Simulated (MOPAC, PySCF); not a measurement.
C3H4O, SMILES `OC1C=C1` (H–O–C–C torsion 114°), neutral singlet in the gas phase. 

Z-matrix (Å, degrees):
```
C
H 1 1.0989
O 1 1.4250 2 112.54
H 3 0.9723 1 107.55 2 -38.95
C 1 1.4771 2 121.46 3 145.73
C 5 1.3089 1 64.38 2 107.92
H 6 1.0853 5 148.68 1 174.03
H 5 1.0855 6 149.02 7 0.62
```
Charge 0, multiplicity 1.

All levels are single points at this geometry (PBE-D3(BJ)/def2-TZVP); Pople sets use spherical d functions. Orbital energies aren't observables, and empty levels follow the basis.

B3LYP/6-311+G** in PySCF gives HOMO (eV) = -7.18.

Problem. Estimate the HOMO (eV) from each of these levels: PBE-D3(BJ)/def2-TZVP in PySCF; M06-2X/6-31G* in PySCF; PBE/6-31G* in PySCF; HF/6-31G* in PySCF; HF/STO-3G in PySCF; AM1 in MOPAC; PM3 in MOPAC; PM7 in MOPAC.

Solution. 
```
level                          HOMO (eV)
-----------------------------  ---------
PBE-D3(BJ)/def2-TZVP in PySCF      -5.81
M06-2X/6-31G* in PySCF             -8.39
PBE/6-31G* in PySCF                -5.31
HF/6-31G* in PySCF                -10.18
HF/STO-3G in PySCF                 -8.47
AM1 in MOPAC                      -10.40
PM3 in MOPAC                      -10.40
PM7 in MOPAC                      -10.44
```
